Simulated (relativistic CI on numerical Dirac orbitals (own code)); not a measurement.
# Line list: Electric-dipole lines, Mc⁴⁸⁺

These numbers are calculated, not measured: Dirac-Coulomb-Breit CI, separate exchange-only KLI orbitals for each configuration, a model potential for QED, unscaled Slater integrals (own radial code, finite nucleus).

CI space (outside the closed core [Kr] 4d10): 4f¹⁴5s²5p⁵, 4f¹⁴5s²5p⁴5d, 4f¹⁴5s5p⁶, 4f¹⁴5s²5p⁴5f, 4f¹⁴5s5p⁵5d, 4f¹⁴5s²5p⁴5g, 4f¹⁴5s5p⁵5f, 4f¹⁴5s²5p³5d5f, 4f¹⁴5s5p⁵5g, 4f¹⁴5s²5p⁴6s, 4f¹³5s²5p⁶, 4f¹⁴5s5p⁴5d². Double excitations out of closed p, d and f shells are left out; levels of such configurations are missing from the list, as are those of other unlisted configurations, and high levels can miss mixing partners.

| λ vac (Å) | Lower | Upper | A (s⁻¹) | E lower (10³ cm⁻¹) | E upper (10³ cm⁻¹) |
| --- | --- | --- | --- | --- | --- |
| 21.618 | 4f¹⁴5s²5p⁵ ²P°3/2 [1] | 4f¹⁴5s²5p⁴6s ²P3/2 [43] | 1.13e+13 | 0.0 | 4625.7 |
| 24.467 | 4f¹⁴5s²5p⁵ ²P°3/2 [1] | 4f¹⁴5s²5p⁴5d ²P3/2 [33] | 1.10e+13 | 0.0 | 4087.1 |
| 24.489 | 4f¹⁴5s²5p⁵ ²P°3/2 [1] | 4f¹⁴5s²5p⁴5d ²P1/2 [32] | 1.59e+13 | 0.0 | 4083.4 |
| 24.499 | 4f¹⁴5s²5p⁵ ²P°3/2 [1] | 4f¹⁴5s²5p⁴5d ²D5/2 [31] | 1.16e+13 | 0.0 | 4081.7 |
| 27.051 | 4f¹⁴5s²5p⁴5d ⁴F9/2 [8] | 4f¹⁴5s5p⁵5d ²F°7/2 [91] | 5.75e+12 | 1809.5 | 5506.3 |
| 27.145 | 4f¹⁴5s²5p⁴5d ²F7/2 [5] | 4f¹⁴5s5p⁵5d ²F°5/2 [58] | 7.08e+12 | 1425.5 | 5109.5 |
| 27.547 | 4f¹⁴5s²5p⁴5d ²D5/2 [10] | 4f¹⁴5s5p⁵5d ²D°5/2 [98] | 6.32e+12 | 1910.5 | 5540.6 |
| 27.870 | 4f¹⁴5s²5p⁴5d ⁴D5/2 [3] | 4f¹⁴5s5p⁵5d ⁴D°5/2 [47] | 3.52e+12 | 1414.2 | 5002.2 |
| 27.915 | 4f¹⁴5s²5p⁴5d ²F7/2 [5] | 4f¹⁴5s5p⁵5d ⁴F°7/2 [48] | 4.14e+12 | 1425.5 | 5007.8 |
| 28.214 | 4f¹⁴5s²5p⁴5d ⁴F9/2 [8] | 4f¹⁴5s5p⁵5d ⁴F°9/2 [83] | 3.83e+12 | 1809.5 | 5353.8 |
| 44.234 | 4f¹⁴5s²5p⁴5d ²F7/2 [5] | 4f¹⁴5s²5p⁴5f ²G°9/2 [19] | 1.92e+12 | 1425.5 | 3686.2 |
| 44.257 | 4f¹⁴5s²5p⁴5d ⁴D5/2 [3] | 4f¹⁴5s²5p⁴5f ⁴F°7/2 [17] | 1.35e+12 | 1414.2 | 3673.7 |
| 48.606 | 4f¹⁴5s²5p⁴5f ²G°9/2 [19] | 4f¹⁴5s²5p³5d5f ⁴G11/2 [132] | 2.72e+12 | 3686.2 | 5743.6 |
| 48.948 | 4f¹⁴5s²5p⁴5f ²F°7/2 [24] | 4f¹⁴5s²5p³5d5f ²G9/2 [144] | 2.29e+12 | 3846.1 | 5889.1 |
| 49.452 | 4f¹⁴5s²5p⁴5f ⁴F°7/2 [17] | 4f¹⁴5s²5p³5d5f ⁴G9/2 [127] | 2.28e+12 | 3673.7 | 5695.9 |
| 49.818 | 4f¹⁴5s²5p⁴5f ⁴G°11/2 [22] | 4f¹⁴5s²5p³5d5f ⁴H13/2 [136] | 2.50e+12 | 3782.5 | 5789.8 |
| 50.197 | 4f¹⁴5s²5p⁵ ²P°3/2 [1] | 4f¹⁴5s²5p⁴5d ²D5/2 [12] | 2.58e+12 | 0.0 | 1992.1 |
| 50.684 | 4f¹⁴5s²5p⁴5d ⁴F9/2 [8] | 4f¹⁴5s²5p⁴5f ⁴G°11/2 [22] | 1.44e+12 | 1809.5 | 3782.5 |
| 50.686 | 4f¹⁴5s²5p⁴5d ²F7/2 [7] | 4f¹⁴5s²5p⁴5f ²G°9/2 [21] | 1.23e+12 | 1801.5 | 3774.4 |
| 51.043 | 4f¹⁴5s²5p⁵ ²P°3/2 [1] | 4f¹⁴5s²5p⁴5d ²P3/2 [11] | 1.80e+12 | 0.0 | 1959.1 |

Terms are leading LS components. Brackets give the number of a level in order of energy, since labels repeat. The list gives strong lines, with weight on those to low levels, without lines whose two gauges differ by over a factor of 2.5, among the lowest 200 of 746 levels, so that lines to higher ones, which can be the strongest, are missing. Levels whose partners in the same complex of configurations lie outside the list can be far off, and so can their lines. Rates are taken at the computed energies, electric ones in the length gauge.

At this charge energies of transitions that change n are usually good to better than 1 %, and those within a shell (Δn = 0) to a few per cent.

(1) From the table, what is the radiative lifetime of 4f¹⁴5s²5p⁴6s ²P3/2?

Results:

(1) The listed rates from this level add up to about 1.13e+13 s⁻¹, 100 % of its decay; with all channels τ = 8.83e-14 s.

LS names give the leading component of a level, which can be under half, so a name can repeat, a term be missing and a line seem to break the LS rules.

Time and hardware: the run behind this took 1.6 s on one thread of Arm Neoverse N1. The host was shared with other jobs, which can slow a run.
